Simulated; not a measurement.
Reaction (germylene formation by 1,1-elimination): `N[SiH2][CH2][GeH2][NH2]` → `[GeH2]` + `NC[SiH2]N`

Program: an electronic-structure code. Geometries: PBE0-D4/def2-TZVP. ΔE: electronic, gas phase. CCSD(T)/CBS is the MP2 limit (def2-TZVPP, def2-QZVPP) plus CCSD(T) − MP2 in def2-TZVPP, frozen cores. For Ge outer-core shells are correlated without core-valence functions, which leaves a few kJ/mol of doubt a bond. Scalar relativity is left out up to krypton. Each species was taken in one conformer, which may not be the lowest.

```
                  species  HF/def2-TZVPP energy (Eh)
`N[SiH2][CH2][GeH2][NH2]`                -2517.01710
                 `[GeH2]`                -2076.47627
              `NC[SiH2]N`                 -440.45401
```

(1) Work out ΔE.

Largest T1 diagnostic among the species: 0.012.

Results:

(1) ΔE = (-2076.47627) + (-440.45401) − (-2517.01710) = 0.08682 Eh = +2.36 eV. CCSD(T)/CBS gives +2.79 eV.

From PBE to PBE0 (25 % exact exchange), in def2-TZVPP and without D4, ΔE moves by +0.13 eV. The D4 term adds +0.19 eV with B3LYP and +0.11 eV with PBE0; it sums over pairs of atoms, weighted by their polarisabilities, and B3LYP, whose exchange is more repulsive, gets the larger term. In def2-TZVPP, CCSD(T) changes the Hartree–Fock value by +0.47 eV (the triples alone add +0.07 eV) and MP2 changes it by +0.72 eV.

B3LYP here is the variant with VWN-RPA as its local correlation; programs differ in this.

Wall-clock times of runs on species here (3 to 15 atoms): PBE0-D4/def2-TZVPP single point (3 runs), 0.55 to 5.5 s each on 2 to 4 threads, plus one NVIDIA H100 GPU for one of the runs; PBE0-D4/def2-TZVP relaxation (3 runs), 2.7 to 22 s each on 2 to 4 threads, plus one NVIDIA H100 GPU for one of the runs. They ran on AMD EPYC 7R13 or Arm Neoverse V2 (where recorded). Some hosts and some GPUs were shared with other jobs. The program was a development build.
